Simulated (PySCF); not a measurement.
C5H6N, SMILES c1ccc[nH+]c1, charge +1.

Geometry optimised at PBE0-D3(BJ)/def2-SVP. The isomer is the one that the SMILES or the coordinates give; other isomers of the formula were not compared.

Two levels are set side by side: PBE/def2-TZVP (PySCF) and PBE0/def2-TZVP (PySCF). Same geometry, gas phase. Differences are taken from unrounded values.

| quantity | PBE0 |
|---|---|
| orbital gap (eV) | 6.39 |
| highest occupied level (eV) | -13.38 |
| lowest empty level (eV) | -7.00 |
| mean polarisability (bohr³) | 55.3 |

Question: What does PBE give, and how far is it from PBE0? (An estimate is asked for; the answer gives what the named calculation found.)

Answer: 
```csv
quantity,PBE,PBE minus PBE0
orbital gap (eV),4.50,-1.88
highest occupied level (eV),-12.42,0.96
lowest empty level (eV),-7.92,-0.92
mean polarisability (bohr³),55.9,0.6
```

PBE's occupied levels lie high since its potential decays too fast outside the molecule; exact exchange lowers them and widens the gap. Differences between two approximate levels are no errors against the true value.

Rough cost on one machine, each run with all the roots and properties that it gave: PBE0 against PBE within a factor of 2.
